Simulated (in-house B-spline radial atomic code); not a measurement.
Inner levels of protactinium as electrons are removed. A shift is the extra binding of the orbital against the neutral atom ([Rn] 5f2 6d1 7s2). The density at the nucleus is averaged over the nuclear charge. Computed with an all-electron radial atomic-structure program (B-spline basis): Dirac-Hartree-Fock, average of the configuration, finite nuclei.

| ion | configuration | shift of 5s1/2 (eV) | shift of 4p1/2 (eV) | shift of 3s1/2 (eV) | radius of 5s1/2 (bohr) | radius of 4p1/2 (bohr) | radius of 3s1/2 (bohr) | Σ<r²> (bohr²) | change of density at nucleus (bohr⁻³) |
| --- | --- | --- | --- | --- | --- | --- | --- | --- | --- |
| Pa21+ | [Xe] 4f14 5d2 | 421.4 | 455.47 | 466.92 | 0.65805 | 0.32324 | 0.14937 | 10.906 | -312.18 |
| Pa22+ | [Xe] 4f14 5d1 | 451.81 | 490.31 | 503.4 | 0.65478 | 0.32308 | 0.14935 | 10.114 | -23.29 |
| Pa23+ | [Xe] 4f14 | ? | ? | ? | ? | ? | ? | ? | ? |
| Pa24+ | [Kr] 4d10 4f14 5s2 5p5 | 513.24 | 564.01 | 580.97 | 0.64773 | 0.32304 | 0.14932 | 8.7209 | 440.08 |
| Pa25+ | [Kr] 4d10 4f14 5s2 5p4 | ? | ? | ? | ? | ? | ? | ? | ? |
| Pa26+ | [Kr] 4d10 4f14 5s2 5p3 | 575.38 | 641.98 | 663.48 | 0.64034 | 0.32269 | 0.14929 | 7.5139 | 772.53 |

Q: Fill in the row of Pa23+.

A: shift of 5s1/2 (eV): 482.63; shift of 4p1/2 (eV): 525.75; shift of 3s1/2 (eV): 540.58; radius of 5s1/2 (bohr): 0.65151; radius of 4p1/2 (bohr): 0.32292; radius of 3s1/2 (bohr): 0.14934; Σ<r²> (bohr²): 9.35; change of density at nucleus (bohr⁻³): 276.23.

Q: Fill in the row of Pa25+.

A: shift of 5s1/2 (eV): 544.16; shift of 4p1/2 (eV): 602.76; shift of 3s1/2 (eV): 621.94; radius of 5s1/2 (bohr): 0.64401; radius of 4p1/2 (bohr): 0.32287; radius of 3s1/2 (bohr): 0.14931; Σ<r²> (bohr²): 8.1091; change of density at nucleus (bohr⁻³): 605.56.

Timing: 7 timed runs behind this took 0.52 to 2.4 s of wall time each (median 1.2 s), on one thread (processor not recorded).
